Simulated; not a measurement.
Ideal-gas functions of CH4FOSi (`[CH2][SiH](O)F`) radical at 400 K and 1 bar, from a frequency run at PBE0-D4/def2-TZVP.

Molar mass 79.13 g/mol, point group C1 (symmetry number 1), electronic degeneracy 2, moments of inertia 74.84, 78.233, 132.621 u Å². Harmonic wavenumbers (cm⁻¹, unscaled): 112, 217, 261, 323, 346, 600, 696, 745, 784, 838, 891, 900, 963, 1391, 2268, 3147, 3243, 3921.

Use S(trans) = R[1.5 ln M + 2.5 ln T − 1.1517]; rotational temperatures θ = 24.2544 K / I; S(rot) = R[ln(√π/σ · √(T³/θAθBθC)) + 1.5]; for each mode x = 1.438777 ν̃/T, S = R[x/(eˣ − 1) − ln(1 − e⁻ˣ)] and H = RT x/(eˣ − 1); 1 cm⁻¹ = 0.0119627 kJ/mol; R = 8.31446 J/(mol·K).

Question: By hand: the entropy, in J/(mol·K).

Answer: Translation 169.5. Rotation: θ = 0.3241, 0.31, 0.1829 K, giving 108.6. Vibration, mode by mode: 15.93, 10.58, 9.14, 7.52, 7.01, 3.36, 2.56, 2.23, 2.00, 1.71, 1.47, 1.43, 1.20, 0.34, 0.02, 0.00, 0.00, 0.00, in all 66.5. Electronic 5.8. Sum 350.4 J/(mol·K).

Question: By hand: H − E and G − E in kJ/mol, counted from the electronic energy.

Answer: Zero-point energy ½ × 21646 × 0.0119627 = 129.5; thermal vibration 15.2; translation, rotation and pV give 4 RT = 13.3. H − E = 158.0 kJ/mol, and G − E = 158.0 − 400 × 350.4/1000 = 17.8 kJ/mol.

Vibration gives 19 % of the entropy, 15.9 J/(mol·K) of it from the mode under 150 cm⁻¹: soft modes count most, and the harmonic formula is weakest for them. The sum counts one conformer and one mirror image; others add a mixing term.

Wall times of runs on this molecule (8 atoms): PBE0-D4/def2-TZVP relaxation, 16 s; PBE0-D4/def2-TZVP vibrational analysis, 34 s. They ran on 4 threads of Intel Xeon Platinum 8581C. The hosts were shared, and the program was a development build.
